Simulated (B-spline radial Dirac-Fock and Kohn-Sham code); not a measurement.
# Form factor and incoherent scattering function of At⁷⁺

System: the At⁷⁺ ion, configuration [Xe] 4f14 5d10.

Input file task.json (cfg lists n, l and occupation; rrms is the nuclear radius in fm):

```json
{"items": [{
  "Z": 85,
  "q": 7,
  "cfg": [[1, 0, 2], [2, 0, 2], [2, 1, 6], [3, 0, 2], [3, 1, 6], [3, 2, 10], [4, 0, 2], [4, 1, 6], [4, 2, 10], [4, 3, 14], [5, 0, 2], [5, 1, 6], [5, 2, 10]],
  "A": 210,
  "rrms": 5.5391,
  "do": ["scatter"],
  "s": [0.0, 0.05, 0.1, 0.15, 0.2, 0.25, 0.3, 0.35, 0.4, 0.45, 0.5, 0.6, 0.7, 0.8, 0.9, 1.0, 1.1, 1.2, 1.4, 1.6, 1.8, 2.0, 2.5, 3.0, 3.5, 4.0, 5.0, 6.0],
  "pz": [0, 0.1, 0.2, 0.3, 0.4, 0.5, 0.6, 0.8, 1.0, 1.2, 1.4, 1.6, 1.8, 2.0, 2.5, 3.0, 4.0, 5.0, 7.0, 10.0, 15.0, 20.0, 30.0, 40.0, 60.0, 100.0],
  "hv_scatter": [2000, 10000, 17479.3, 20000, 30000, 100000, 200000, 1000000]
}]}
```

Run with: `python xray_run.py task.json out`

Method: Dirac-Fock orbitals of the configuration average with a finite nucleus. Computed with an atomic code on a B-spline grid. f₀ is the Fourier transform of the spherical electron density, S the Waller-Hartree incoherent function, and s = sin θ/λ.

```
s (Å⁻¹)      f₀       S
      0  78.000   0.000
   0.05  77.513   0.445
    0.1  76.096   1.692
   0.15  73.871   3.513
    0.2  71.018   5.639
   0.25  67.744   7.851
    0.3  64.254  10.028
   0.35  60.726  12.132
    0.4  57.297  14.175
   0.45  54.061  16.180
    0.5  51.068  18.156
    0.6  45.854  21.997
    0.7  41.552  25.580
    0.8  37.925  28.791
    0.9  34.759  31.601
      1  31.913  34.058
    1.1  29.318  36.242
    1.2  26.951  38.231
    1.4  22.913  41.823
    1.6  19.812  45.057
    1.8  17.545  48.010
      2  15.911  50.710
    2.5  13.229  56.314
      3  11.091  60.340
    3.5   9.117  63.230
      4   7.497  65.429
      5   5.544  68.638
      6   4.634  70.864
```

f₀ starts at the number of electrons, 78, and has fallen to half at s ≈ 0.77 Å⁻¹. The sum of ⟨r²⟩ over the electrons is 26.63 bohr².
